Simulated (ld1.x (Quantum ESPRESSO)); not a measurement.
## potassium: ultrasoft pseudisation with PBEsol, fully relativistic reference atom.

- Element: K (Z = 19)
- Generator: ld1.x (Quantum ESPRESSO) 7.5
- Type: ultrasoft
- Functional: PBEsol
- Relativity: fully relativistic
- Frozen core: [Ne]
- Valence charge: 9
- Reference configuration: 3s2 3p6 3d0 4s0.5 4p0 (charge +0.5)
- Partial waves: 3s (bound): rcut 1.70, rcutus 1.90 bohr; 4s (bound): rcut 1.70, rcutus 1.90 bohr; 3p (bound): rcut 1.95, rcutus 2.30 bohr; 4p (bound, empty): rcut 1.95, rcutus 2.30 bohr; 3d (bound, empty): rcut 2.65, rcutus 3.55 bohr; 3d channel at 0.7 Ry: rcut 2.65, rcutus 3.55 bohr
- Local potential: all-electron potential smoothed inside 1.45 bohr (lloc = -2)
- Core correction: Bessel-smoothed model core inside 0.85 bohr
- Augmentation charge: built from norm-conserving waves at rcut, not smoothed further

Open shells are filled in proportion to 2j + 1 (rel_dist='average').

All-electron outer shells of the reference configuration (PBEsol, scalar-relativistic, ld1.x):

| shell | level (eV) | outermost node (bohr) | outermost maximum (bohr) |
| --- | --- | --- | --- |
| 2p | -282.73 | – | 0.26 |
| 3s | -38.08 | 0.48 | 1.07 |
| 3p | -21.59 | 0.45 | 1.15 |
| 4s | -4.20 | 1.58 | 3.88 |
| 4p | -2.34 | 1.85 | 5.17 |
| 3d | -1.48 | – | 2.38 |

What the tests gave:

```json
{
 "Largest excitation error": "-1226 meV (all-electron minus pseudo) for 3s1 3p6 3d0 4s1 4p0, out of 7 test configurations",
 "Lowest eigenvalue of the overlap operator": "-1.38 (p3/2 channel); it is negative, so in a basis up to 400 Ry S is not positive definite and the file is unfit for use"
}
```

A Bessel basis up to 400 Ry misses an occupied level by 0.77 Ry, so cutoffs and ghosts were not judged. Its overlap operator is not positive definite in a basis up to 400 Ry (lowest eigenvalue p1/2 -0.98, p3/2 -1.38, d3/2 -1.32, d5/2 -1.32), so the file is unfit for use: the generalised eigenproblem breaks down once the basis is large enough, and its test numbers describe a broken file. The potential misses its own reference levels by up to 0.4 eV.

Generation and tests took about 3.1 s on one core of a shared server CPU.
